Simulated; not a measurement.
Start from `NC#C[SiH3]` and change one atom or group to get `[SiH3]C#[C][GeH3]`.

PBE0-D4/def2-TZVP geometries, multiplicity 1. Each molecule was computed in one conformer, which needn't be the lowest.

Scalar relativity is left out up to krypton.

```tsv
property	`NC#C[SiH3]`
LUMO energy (PBE/def2-TZVPP) / eV	-0.73
size of the dipole moment (ωB97M-V/def2-TZVPP) / D	2.89
HOMO–LUMO gap (PBE0/def2-TZVPP) / eV	6.85
HOMO–LUMO gap (ωB97M-V/def2-TZVPP) / eV	10.80
size of the dipole moment (B3LYP/def2-TZVPP) / D	2.90
HOMO energy (PBE/def2-TZVPP) / eV	-5.44
```

Problem. Give the same properties after the change, and the shifts. (Estimate.)

Solution. The program gave:
```csv
property,`[SiH3]C#[C][GeH3]`,shift
LUMO energy (PBE/def2-TZVPP) / eV,-1.35,-0.62
size of the dipole moment (ωB97M-V/def2-TZVPP) / D,0.57,-2.32
HOMO–LUMO gap (PBE0/def2-TZVPP) / eV,7.64,0.79
HOMO–LUMO gap (ωB97M-V/def2-TZVPP) / eV,11.83,1.03
size of the dipole moment (B3LYP/def2-TZVPP) / D,0.54,-2.36
HOMO energy (PBE/def2-TZVPP) / eV,-6.91,-1.47
```

With PBE0 the HOMO falls by 1.46 eV and the LUMO falls by 0.67 eV, so the gap widens by about 0.79 eV. PBE moves the HOMO by -1.47 eV and ωB97M-V by -1.48 eV. Dipoles are sizes alone; their direction can turn.

B3LYP here is the variant with VWN-RPA as its local correlation; programs differ in this.

Positive LUMOs are unbound, so they and the gaps depend on the basis.

Wall-clock times of runs on species here (9 to 10 atoms): PBE0-D4/def2-TZVPP single point (2 runs), 0.9 to 2.8 s each; B97M-V/def2-TZVPP single point (2 runs), 2.1 to 9.5 s each; PBE0-D4/def2-TZVP relaxation (2 runs), 4.7 to 18 s each; PBE0-D4/def2-TZVP vibrational analysis (2 runs), 43 s to 2 min each. They ran on 2 to 4 threads of AMD EPYC 9R45 or Arm Neoverse V1. The hosts were shared, so the times are rough. The program was a development build.
